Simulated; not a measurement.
Problem. Charge is removed step by step from the 3s1/2 level of As15+, starting from [Ar]. Code: a radial shooting solver on a logarithmic mesh with Libxc functionals. Model: Dirac Kohn-Sham, PBE, spin-unpolarised, spherical densities, point nucleus. At the starting occupation the eigenvalue is -627.63 eV. Estimate the energy to remove one whole electron from this level, the eigenvalue at the end, and how far E(n) bends from a straight line.

Solution. Delta-SCF 648.70 eV; final eigenvalue -669.87 eV; the deviation from the straight line is -5.281 eV at 0.5 electron removed, the largest on the grid computed. Slater's transition state (half an electron removed) gives 648.68 eV. Integrating minus the eigenvalue over the occupation (Janak's theorem) gives 648.70 eV. The mean slope of the eigenvalue, de/dn, is 42.2 eV per electron.

Cost: 9 timed runs behind this needed 0.08 s of wall time each, on one thread (processor not recorded).
